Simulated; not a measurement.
Results of a calculation; reference values are marked as such.
All-electron atom: Pa2+ in [Rn] 5f2 6d1.

Level of theory: non-relativistic Kohn-Sham, LB94 model potential, spin-polarised, spherical densities, point nucleus; open shells are filled with parallel spins first (spin-orbit coupling, left out, can overturn this in heavy ions); relativity is left out, which matters for an element this heavy (a radial shooting solver on a logarithmic mesh with Libxc functionals).

Energy parts (Ry):
part                    energy
kinetic             50107.7312
electron-nucleus  -118719.4786
Hartree             19446.2328
(The LB94 potential has no energy functional, so no total or exchange-correlation energy is given.)

Orbitals (lengths in bohr, moments of r in powers of bohr; <r^-3> diverges for s and p1/2; r(90%) holds 90 % of the orbital's charge):
orbital,occ.,eigenvalue (Ry),<r^2>,<1/r>,r(90%),<r^-3>
1s down,1,-7235.155,0.0003683,90.48,0.0295,-
1s up,1,-7235.155,0.0003683,90.48,0.0295,-
2s down,1,-1253.753,0.005659,21.45,0.106,-
2s up,1,-1253.753,0.005659,21.45,0.106,-
2p down,3,-1213.104,0.004154,21.51,0.0944,27300
2p up,3,-1213.104,0.004154,21.51,0.0944,27300
3s up,1,-316.0564,0.03414,8.434,0.252,-
3s down,1,-316.0485,0.03413,8.434,0.252,-
3p up,3,-296.0694,0.03115,8.404,0.244,6161
3p down,3,-296.0626,0.03115,8.404,0.244,6162
3d up,5,-258.5896,0.02359,8.356,0.219,1120
3d down,5,-258.5854,0.02359,8.356,0.219,1120
4s up,1,-80.26493,0.1548,3.794,0.528,-
4s down,1,-80.25831,0.1549,3.793,0.528,-
4p up,3,-71.05839,0.1556,3.721,0.533,1565
4p down,3,-71.05159,0.1556,3.720,0.533,1564
4d up,5,-53.88410,0.1549,3.574,0.541,261.3
4d down,5,-53.87642,0.1550,3.573,0.542,261.2
4f up,7,-30.15072,0.1472,3.339,0.548,66.87
4f down,7,-30.14114,0.1473,3.338,0.548,66.85
5s up,1,-18.40189,0.6625,1.755,1.09,-
5s down,1,-18.39399,0.6615,1.757,1.09,-
5p up,3,-14.89011,0.7261,1.665,1.14,369.4
5p down,3,-14.87873,0.7246,1.667,1.14,370.4
5d up,5,-8.78489,0.9161,1.464,1.30,50.70
5d down,5,-8.76445,0.9128,1.466,1.30,50.95
6s up,1,-3.88943,3.235,0.7625,2.42,-
6s down,1,-3.83347,3.261,0.7602,2.43,-
6p up,3,-2.89312,4.105,0.6726,2.75,62.63
6p down,3,-2.84487,4.172,0.6676,2.78,61.51
5f up,2,-2.03365,2.088,0.9961,2.08,6.386
5f down,0,-1.99186,2.096,0.9986,2.09,6.447
6d up,1,-1.50649,7.840,0.4772,3.86,4.984
6d down,0,-1.48996,8.200,0.4657,3.96,4.647

The highest occupied level is 6d up at -20.497 eV. The configuration is held as typed, so some empty levels lie below it. Summed over all electrons, <r^2> = 63.55 bohr^2, which gives a Langevin (diamagnetic) susceptibility term of -50.3 x 10^-6 cm^3/mol.

The calculation behind this took 0.28 s (wall time) on one thread (processor not recorded).
